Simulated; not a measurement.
## Molecular dynamics of BFH4SSi

Input file:

```yaml
crystal:
  periodic: [false, false, false]
  atoms:
    - { symbol: F, position_ang: [-1.522556, -1.437266, 0.511688] }
    - { symbol: B, position_ang: [-0.883159, -0.330891, 0.92616] }
    - { symbol: Si, position_ang: [0.640253, 0.439724, 0.001698] }
    - { symbol: S, position_ang: [1.594791, -0.177337, -1.822146] }
    - { symbol: H, position_ang: [-1.294447, 0.315862, 1.860102] }
    - { symbol: H, position_ang: [-0.906428, 0.850428, -0.25915] }
    - { symbol: H, position_ang: [1.16721, 1.779126, 0.397782] }
    - { symbol: H, position_ang: [1.296535, -1.496747, -1.671933] }
basis:
  gaussian: { orbitals: "6-31G*" }
hamiltonian:
  xc: pbe
  dispersion: d4
md:
  timestep: 0.5
  n_steps: 200
  ensemble: nve
  temperature: 300.0
  initial_velocities: maxwell_boltzmann
  seed: 7006
```

Launched with:

```bash
$ dft run input.yaml --threads 1 --pin off --max-ram 2048MiB --backend cpu --events-out ev --progress --plain --runs-dir out
```

It starts at the highest image of a converged band. Of that band: A structure lower than the first end lies on the path between it and the top, so the climb from that side starts below the end, which may itself be a saddle point or a shallow side well. A vibrational analysis at the climbing image gives one clearly imaginary mode, 406i cm⁻¹: a first-order saddle point.

Output, in part (step lines, the closing report, with atoms numbered from 0):

```
md step     0: t =     0.00 fs  T =   300.0 K  F+E_penalty+E_count = -22158.54689497 eV  E_kin = 0.232668 eV  conserved = -22158.31422697 eV  (26 SCF iters)
[... lines left out ...]
Total energy: -22158.52472368 eV, -814.3107640079 hartree
Atom 0 at    -1.447621    -1.437903     0.436791 Å, force    -0.257607    -1.027592    -0.349143 eV/Å
Atom 1 at    -0.987723    -0.252183     0.833576 Å, force     0.458244     0.321659    -0.493443 eV/Å
Atom 2 at     0.748838     0.444043     0.076257 Å, force    -0.251739     0.122138     0.174108 eV/Å
Atom 3 at     1.493230    -0.199806    -1.811258 Å, force     0.282194    -0.606103    -0.081250 eV/Å
Atom 4 at    -1.295528     0.151276     1.885646 Å, force    -0.194977     0.612006     0.809049 eV/Å
Atom 5 at    -1.055988     0.644982    -0.150308 Å, force     0.150279     0.098386     0.104824 eV/Å
Atom 6 at     0.907369     1.941531     0.007039 Å, force    -0.053236    -0.024372     0.052440 eV/Å
Atom 7 at     1.620811    -1.526893    -1.434751 Å, force    -0.133158     0.503878    -0.216586 eV/Å
Dipole moment:     0.220603     0.049497     0.025174 e Å
```

The steps, from the saved trajectory:

```
time (fs)  T (K)  potential energy less start (eV)  conserved less start (meV/atom)
      0.0    300                             0.000                             0.00
      3.0    209                             0.072                             0.08
      6.0    198                             0.079                             0.04
      9.0    152                             0.115                             0.08
     12.0    207                             0.072                             0.04
     15.0    241                             0.046                             0.05
     18.0    250                             0.039                             0.05
     21.0    227                             0.057                             0.03
     24.0    171                             0.100                             0.08
     27.0    205                             0.074                             0.04
     30.0    204                             0.075                             0.07
     33.0    259                             0.032                             0.02
     36.0    196                             0.081                             0.07
     39.0    170                             0.101                             0.03
     42.0    125                             0.136                             0.09
     45.0    222                             0.061                             0.03
     48.0    246                             0.042                             0.06
     51.0    261                             0.031                             0.03
     54.0    195                             0.082                             0.07
     57.0    176                             0.097                             0.06
     60.0    208                             0.071                             0.04
     63.0    224                             0.060                             0.05
     66.0    196                             0.081                             0.05
     69.0    147                             0.119                             0.06
     72.0    128                             0.134                             0.04
     75.0    104                             0.153                             0.08
     78.0    172                             0.099                             0.03
     81.0    170                             0.101                             0.06
     84.0    179                             0.094                             0.03
     87.0    116                             0.143                             0.08
     90.0    167                             0.104                             0.04
     93.0    212                             0.069                             0.06
     96.0    280                             0.016                             0.04
     99.0    300                             0.000                             0.03
```

The run went to its last step. The conserved energy stayed within 0.1 meV per atom of its start (net change 0.049 meV per atom), so the integration is sound. A run of 0.1 ps of so small a system gives no equilibrium averages. The orbitals stay closed-shell, which can raise the energy where a bond breaks towards radicals; this wasn't checked here.

The step under study would form B2–H6 and break Si3–H6. These pairs go: B2–H6 1.67 → 1.33 Å, Si3–H6 1.62 → 1.83 Å. In the last frame they stand as after the step (other bonds may differ from the relaxed reactants and products). These pairs come and go: their bonding changes 4 times, last at 98 of 100 fs, so the outcome isn't settled. It ends as one piece, BFH4SSi. Pairs count as bonded within 1.25 times the sum of covalent radii (0.12 Å more for H–H).

Last frame:

```xyz
8
Properties=species:S:1:pos:R:3
F -1.448 -1.438 0.437
B -0.988 -0.252 0.834
Si 0.749 0.444 0.076
S 1.493 -0.200 -1.811
H -1.296 0.151 1.886
H -1.056 0.645 -0.150
H 0.907 1.942 0.007
H 1.621 -1.527 -1.435
```

Run time: 12 min on 1 thread of Arm Neoverse N1, on a shared host, peak memory 0.15 GiB.
